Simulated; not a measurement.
Program: an electronic-structure code.

Input file:

```yaml
crystal:
  lattice:
    - [0.0, 5.43, 5.43]
    - [5.43, 0.0, 5.43]
    - [5.43, 5.43, 0.0]
  atoms:
    - { symbol: Si, position: [0.00132176, -0.001413, 0.00072551] }
    - { symbol: Si, position: [0.12673544, 0.12110124, 0.12585704] }
    - { symbol: Si, position: [0.00137174, -0.00141329, 0.49890966] }
    - { symbol: Si, position: [0.12555417, 0.12448369, 0.62478081] }
    - { symbol: Si, position: [0.00065046, 0.49939934, -0.0002628] }
    - { symbol: Si, position: [0.12671977, 0.62552156, 0.12583715] }
    - { symbol: Si, position: [0.00130577, 0.50042685, 0.49890611] }
    - { symbol: Si, position: [0.12672765, 0.62553347, 0.62144129] }
    - { symbol: Si, position: [0.49981017, -0.00139191, 0.00061179] }
    - { symbol: Si, position: [0.62531312, 0.12426644, 0.12544593] }
    - { symbol: Si, position: [0.50012278, -0.00027808, 0.49996817] }
    - { symbol: Si, position: [0.62537485, 0.12433408, 0.62463418] }
    - { symbol: Si, position: [0.4998137, 0.50025382, 0.00054137] }
    - { symbol: Si, position: [0.62236783, 0.625515, 0.12583222] }
    - { symbol: Si, position: [0.49980713, 0.50030992, 0.49892925] }
    - { symbol: Si, position: [0.6252956, 0.6251973, 0.62455045] }
    - { symbol: F, position: [0.75090515, 0.24926067, 0.74962568] }
total_charge: -1
basis:
  ecutwfc: 420.0
kpoints:
  mp_grid: { grid: [2, 2, 2] }
hamiltonian:
  xc: pbesol
  pseudopotentials: { kind: paw, paw: { folder: soft_1 } }
scf:
  occupations: { method: gaussian, width: 0.05 }
  lower_state_search: "off"
  max_iter: 64
neb:
  images: 3
  f_tol: 0.4
  max_iterations: 8
  order_check: false
  final_atoms:
    - { symbol: Si, position: [0.00377946, -0.00066685, -0.00187343] }
    - { symbol: Si, position: [0.12629546, 0.12443545, 0.12356992] }
    - { symbol: Si, position: [0.00063303, -0.00032054, 0.49958162] }
    - { symbol: Si, position: [0.12628062, 0.1245648, 0.6250455] }
    - { symbol: Si, position: [0.00038238, 0.50037468, -0.00062412] }
    - { symbol: Si, position: [0.12629194, 0.62628314, 0.12350458] }
    - { symbol: Si, position: [0.00054671, 0.50053889, 0.49950135] }
    - { symbol: Si, position: [0.12515805, 0.62515363, 0.62480856] }
    - { symbol: Si, position: [0.49936315, -0.0006455, -0.00186114] }
    - { symbol: Si, position: [0.62548363, 0.12547433, 0.1241876] }
    - { symbol: Si, position: [0.49937791, -0.00063082, 0.50246669] }
    - { symbol: Si, position: [0.62464488, 0.12463783, 0.6250401] }
    - { symbol: Si, position: [0.49934204, 0.50377004, -0.00187319] }
    - { symbol: Si, position: [0.62444326, 0.62628663, 0.1235709] }
    - { symbol: Si, position: [0.49968377, 0.50062633, 0.49958282] }
    - { symbol: Si, position: [0.62457275, 0.62627171, 0.62504547] }
    - { symbol: F, position: [0.87561143, 0.37560023, 0.37393057] }
  spring: -5.0
```

Launched with:

```bash
$ dft run input.yaml --threads 1 --pin off --max-ram 3072MiB --backend cpu --events-out ev --progress --plain --runs-dir out
```

Q: Does this input run?

A: The input was rejected before any iteration.

```
Error: invalid value for `neb.spring`: must be finite and > 0; got -5 eV/Å²
```

Time and hardware: the PBEsol path search behind this (17 atoms in its input) lasted 0.02 s of wall time on one thread of Arm Neoverse V2. The host was shared with other jobs. The program was a development build.
